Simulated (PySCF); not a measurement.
Method: TPSSh-D3(BJ)/def2-TZVP // BP86-D3(BJ)/def2-SVP (PySCF 2.14.0). Gas-phase values, no solvent. One relaxed conformer stands for a flexible species; it need not be the lowest. 

Reference species: [Zr(OCH3)4] (neutral, multiplicity 1).

| Quantity | Value |
|---|---|
| coordination number | 4 |
| HOMO–LUMO gap | 6.63 eV |

Changed species: [Zr(OCH3)(H)3] (3 of 4 OCH3 replaced by H; the reference has 0 of 4 OCH3 replaced by H).

**Question.** Give the shifts of the coordination number and HOMO–LUMO gap.

**Answer.** the coordination number hardly moves; the HOMO–LUMO gap falls by 1.35 eV, to 5.28 eV.
